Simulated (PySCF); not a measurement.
Below is a simulated gas-phase C 1s photoelectron spectrum of `C[Si@@H](O[SiH3])C(F)(F)F`.

Every computed line was given a Gaussian of 0.6 eV full width at half maximum and an area set by the number of equivalent atoms; the highest printed point is 100. Computed, not measured: delta-SCF UKS SCAN, pcX-2 on the ionised atom, pcseg-1 elsewhere, spin-free X2C (PySCF).

binding energy (eV), intensity and a bar:
```
    290.0          1 
    290.2         10 ###
    290.4         39 ############
    290.6         85 ##########################
    290.8        100 ##############################
    291.0         63 ###################
    291.2         22 ######
    291.4          4 #
    291.6          0 
    291.8          0 
    292.0          0 
    292.2          0 
    292.4          0 
    292.6          0 
    292.8          0 
    293.0          0 
    293.2          0 
    293.4          0 
    293.6          0 
    293.8          0 
    294.0          0 
    294.2          0 
    294.4          0 
    294.6          0 
    294.8          0 
    295.0          0 
    295.2          0 
    295.4          0 
    295.6          0 
    295.8          0 
    296.0          0 
    296.2          0 
    296.4          0 
    296.6          4 #
    296.8         20 ######
    297.0         61 ##################
    297.2         99 ##############################
    297.4         87 ##########################
    297.6         41 ############
    297.8         11 ###
    298.0          1
```

Count the maxima, the lines and the sites behind this envelope.

The curve has 2 maxima (at 290.7 and 297.3 eV). Under it lie 2 lines from 2 inequivalent carbon sites.

Decompose the envelope and assign each component. Numbering: `[CH3:1][Si@@H:2]([O:3][SiH3:4])[C:5]([F:6])([F:7])[F:8]`.

| position (eV) | relative area | line | atoms | environment |
| --- | --- | --- | --- | --- |
| 290.75 | 1 | C 1s | C1 | Si-methyl carbon |
| 297.26 | 1 | C 1s | C5 | CF3 carbon |

What are the centre and the root-mean-square width of the whole band?

The area-weighted mean of the lines is 294.00 eV. Their own spread about it is 3.25 eV (rms) and each Gaussian has σ = 0.6/2.355 = 0.25 eV; the variances add, which gives 3.26 eV.

Above which line width would these two lines show one maximum?

Two equal Gaussians merge once their distance is under 2σ = FWHM/1.177. With 6.51 eV between them that is a full width over 7.66 eV.

Lowest listed C 1s: C1, bonded to 3 H and Si. Highest, 6.51 eV above it: C5, bonded to 3 F and Si. Summing the Pauling electronegativity differences to the bonded atoms, each weighted by its formal bond order, gives -1.70 for the lowest site and +3.64 for the highest.

Shake-up satellites, vibrational structure and lifetime widths aren't simulated. Isolated species at its PBE0-D3(BJ)/def2-SVP geometry (one conformer only).

Conformer computed: `[CH3:1][Si@@H:2]([O:3][SiH3:4])[C:5]([F:6])([F:7])[F:8]`: C1–Si2–O3–Si4 164°, C1–Si2–C5–F6 -50°.

The PySCF run behind this (15 atoms in its input) took 86 s of wall time on one thread of Arm Neoverse V2, with a peak memory of 0.78 GiB. The host was shared with other jobs.
